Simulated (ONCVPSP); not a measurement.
## Logarithmic derivatives: Al, ONCV

ONCVPSP 4.0.1 input, shortened (lines: element, Z, core and valence counts, functional; n l f; lmax; l rc ep ncon nbas qcut; lloc lpopt rc5 dvloc0; l nproj debl; icmod fcfact rcfact), PBE, scalar-relativistic:

```
  Al 13.00    3    2        4      upf
    1    0    2.00
    2    0    2.00
    2    1    6.00
    3    0    1.00
    3    1    2.00
    2
    0    2.00    0.00    3    8    3.10
    1    1.95    0.00    3    6    3.50
    2    2.05    0.06    4    7    4.80
    4    5    1.90    0.00
    0    1    2.00
    1    2    1.30
    2    1    1.90
    0    0.00    0.00
```

The phase is arctan(r·R′/R) of the radial function R(r), unwrapped; energies in Ha, scanned from -2 to 5 Ha. A pole is an energy at which the radial function vanishes at the test radius. The pseudo phase is shifted by a multiple of π to meet the all-electron one at the reference energy, and phase errors are pseudo minus all-electron; the curves can meet again beyond the range given. Levels narrower than the energy grid can be missing from the lists of poles.

| channel | radius (bohr) | reference energy (Ha) | poles, all-electron | poles, pseudo | unbroken range about the reference energy with phases within 0.05 rad | phase error 1 Ha above the reference energy (rad) |
| --- | --- | --- | --- | --- | --- | --- |
| s | 2.03 | -0.32 | 1.34 | 1.01, 3.38 | below 0.9 | -0.031 |
| p | 1.99 | -0.12 | 1.91 | 1.90 | below 3.1 | -0.000 |
| d | 2.08 | 0.06 | 1.81 | 1.91 | below 2.4 | +0.008 |

Phases in the p channel:

| E (Ha) | all-electron | pseudo |
| --- | --- | --- |
| -1.98 | 1.216 | 1.199 |
| -1.62 | 1.146 | 1.136 |
| -1.26 | 1.044 | 1.037 |
| -0.90 | 0.868 | 0.864 |
| -0.54 | 0.516 | 0.514 |
| -0.18 | -0.167 | -0.167 |
| 0.18 | -0.832 | -0.833 |
| 0.54 | -1.171 | -1.172 |
| 0.90 | -1.344 | -1.344 |
| 1.26 | -1.448 | -1.448 |
| 1.62 | -1.522 | -1.522 |
| 1.98 | -1.581 | -1.583 |
| 2.34 | -1.636 | -1.643 |
| 2.70 | -1.695 | -1.712 |
| 3.06 | -1.769 | -1.817 |
| 3.42 | -1.880 | -2.044 |
| 3.78 | -2.094 | -2.909 |
| 4.14 | -2.662 | -4.116 |
| 4.50 | -3.707 | -4.429 |
| 4.86 | -4.209 | -4.547 |

Time and hardware: the ONCVPSP run behind this took 2.9 s on one thread (processor not recorded). Command: `oncvpsp.x < Al.dat > Al.out`.
